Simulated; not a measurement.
Reactions of BF2H3Sn (`F[B](F)[SnH3]`).

Program: an electronic-structure code. Geometries: PBE0-D4/def2-TZVP. ΔE: electronic, gas phase. CBS: MP2 limit from def2 TZ/QZ plus the TZ coupled-cluster correction, frozen cores. This one scheme is used for every species. DFT in def2-TZVPP. def2 core potentials past Kr. For Sn outer-core shells are correlated without core-valence functions, which leaves a few kJ/mol of doubt a bond. Each species was taken in one conformer, which may not be the lowest.

```json
{"reaction": "`F[B](F)[SnH3]` + `CC(C)CCS` → `SC[CH2][SnH3]` + `CC(C)B(F)F`", "CCSD(T)/CBS(def2) (kJ/mol)": "-26"}
{"reaction": "`F[B](F)[SnH3]` + `FB(F)c1ccccc1` → `FB(F)B(F)F` + `[SnH3][c]1ccccc1`", "CCSD(T)/CBS(def2) (kJ/mol)": "62"}
{"reaction": "`F[B](F)[SnH3]` + `C#CBF` → `FBB(F)F` + `C#[C][SnH3]`", "CCSD(T)/CBS(def2) (kJ/mol)": "53"}
{"reaction": "`F[B](F)[SnH3]` + H–F → `[F][SnH3]` + `FBF`", "CCSD(T)/CBS(def2) (kJ/mol)": "?"}
```

(1) Fill in the missing values. (An estimate is asked.)

Largest T1 diagnostic: 0.015, for `C#CBF`.

## Answers

(1) The program gave: `F[B](F)[SnH3]` + H–F → `[F][SnH3]` + `FBF`: -66.2 kJ/mol.

Wall times of runs on species here: PBE0-D4/def2-TZVP vibrational analysis (11 runs), 1.2 s to 2.9 min each. They ran on 2 to 4 threads of various AMD EPYC and Arm Neoverse processors (where recorded), plus one NVIDIA H100 GPU for 2 of the runs. Some shared hosts and GPUs; development build.
